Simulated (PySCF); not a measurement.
Planning a shielding job on `[SiH3][CH2][GeH2][CH]1CC1`.

Method: GIAO PBE0/pcSseg-1 NMR shielding, non-relativistic, gas phase (PySCF 2.14.0, density-fitted response routines). Geometry: GFN2-xTB. Work: shieldings, ring-centre shieldings, charges and field gradients, density fitting. A driver script takes a list of jobs; this job's settings line and coordinates (Å) are shown.

Command:
```bash
OMP_NUM_THREADS=1 python probes_run.py task.json out
```

Input:
```
{"job": {"kind": "nmr", "xc": "PBE0", "basis": "pcSseg-1"}, "charge": 0, "multiplicity": 1}
Si     2.334485    -0.905874     0.161304
C      1.842157     0.612928    -0.865642
Ge    -0.098578     0.738712    -1.199866
C     -1.124967     0.838145     0.460833
C     -1.510159    -0.433329     1.159590
C     -2.557510     0.391785     0.493334
H      1.891095    -2.126683    -0.517797
H      3.794962    -0.922552     0.294511
H      1.726656    -0.827995     1.491881
H      2.362007     0.596137    -1.822756
H      2.161736     1.519655    -0.352059
H     -0.590612    -0.456485    -1.977973
H     -0.394132     1.942286    -2.070860
H     -0.879302     1.672058     1.108906
H     -1.236974    -1.371604     0.696029
H     -1.481629    -0.459294     2.239197
H     -2.992955     0.011579    -0.420185
H     -3.255039     0.940193     1.109897
```

Hardware: an Intel Xeon at 2.50 GHz with one thread (shared host). PySCF's memory limit was set to 1040 MB.

The basis has 193 functions.

Estimate the wall time.

About 1.7 min. The SCF took 11 cycles.

How much memory does it need at the peak?

About 1.0 GiB. Peak memory is the resident size of the whole Python process, interpreter and libraries included.

The SCF part of the output:
```
coarse grid: 64216 points
cycle   1  E = -2525.1928143029  dE = -2.488e-01  |g| = 9.239e-01  |ddm| = 3.776e+00
cycle   2  E = -2525.1543793567  dE =  3.843e-02  |g| = 9.693e-01  |ddm| = 1.029e+00
cycle   3  E = -2525.2717327334  dE = -1.174e-01  |g| = 9.361e-02  |ddm| = 6.662e-01
cycle   4  E = -2525.2734702791  dE = -1.738e-03  |g| = 2.886e-02  |ddm| = 1.038e-01
cycle   5  E = -2525.2736568295  dE = -1.866e-04  |g| = 5.739e-03  |ddm| = 2.898e-02
cycle   6  E = -2525.2736637927  dE = -6.963e-06  |g| = 1.345e-03  |ddm| = 6.625e-03
final grid: 134264 points
cycle   7  E = -2525.2737123702  dE =  2.059e-08  |g| = 1.548e-03  |ddm| = 3.888e-03
cycle   8  E = -2525.2737120469  dE =  3.232e-07  |g| = 1.973e-03  |ddm| = 3.282e-03
cycle   9  E = -2525.2737129845  dE = -9.376e-07  |g| = 1.395e-04  |ddm| = 1.729e-03
cycle  10  E = -2525.2737129884  dE = -3.844e-09  |g| = 1.774e-05  |ddm| = 1.591e-04
cycle  11  E = -2525.2737129884  dE = -6.185e-11  |g| = 4.864e-06  |ddm| = 1.970e-05
converged SCF energy = -2525.2737129884
```

On the final grid dE counts from the start density on that grid.

Times come from a shared host and carry two figures at best.
